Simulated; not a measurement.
Numerical settings for the nobelium ion No89+, [Ne] 3s2 3p1. Method: scalar-relativistic Kohn-Sham, SCAN, spin-polarised, spherical densities, finite nucleus; open shells are filled with parallel spins first (spin-orbit coupling, left out, can overturn this in heavy ions); meta-GGA in the generalised Kohn-Sham scheme; Fermi nuclear charge, rms radius 5.9 fm (estimated from 0.836 A^(1/3) + 0.57 fm); computed with a radial shooting solver on a logarithmic mesh with Libxc functionals. The defaults (mesh step 0.008 in ln r, mesh end at 40 bohr or more with all orbitals vanishing there, Anderson mixing 0.5 over 9 steps, residual threshold near 1e-9 with the energy settled to 1e-9 hartree or 1e-11 of itself, here a cap of 73 iterations) give E = -24776.993 hartree and 3p at -13736.3 eV in 17 iterations. Run on one thread of a shared host, so times are rough (Intel(R) Xeon(R) 6975P-C): 0.12 s of CPU time, 0.12 s wall, 17 iterations on 2189 mesh points. Changes against that run (0 stands for a change within the tolerance of the run):

| setting | iterations | converged | E (mhartree) | e(3p) (meV) | CPU (s) |
|---|---|---|---|---|---|
| mesh step in ln r 0.05 | 12 | yes | +213 | +1.25e+03 | 0.02 |
| mesh step in ln r 0.12 | 73 | no | diverged | - | 0.17 |
| mesh step in ln r 0.03 | 16 | yes | -47.2 | -7.96 | 0.04 |
| mesh end (bohr) 20 | 48 | yes | -2.14 | -0.0485 | 0.25 |
| mesh end (bohr) 12 | 26 | yes | -2.76 | -0.0723 | 0.15 |
| residual threshold 1e-13 | 73 | no | 0 | +0.00541 | 0.28 |
| residual threshold 1e-05 | 11 | yes | 0 | -0.0108 | 0.09 |
| mixing 1 | 15 | yes | 0 | +0.0054 | 0.1 |
| linear mixing, mixing 0.05 | 73 | no | -279 | -4.38e+04 | 0.66 |
| linear mixing, mixing 1 | 16 | yes | 0 | +0.00541 | 0.09 |
| mixing history 2 | 18 | yes | 0 | +0.00556 | 0.12 |
| iteration cap 8 | 8 | no | -0.00528 | +0.325 | 0.07 |

Settings that end as converged yet miss the energy by more than 1 mhartree: mesh step in ln r 0.05 (+0.213 hartree); mesh step in ln r 0.03 (-0.0472 hartree); mesh end (bohr) 20 (-0.00214 hartree); mesh end (bohr) 12 (-0.00276 hartree). A mesh that ends early acts as a hard wall.
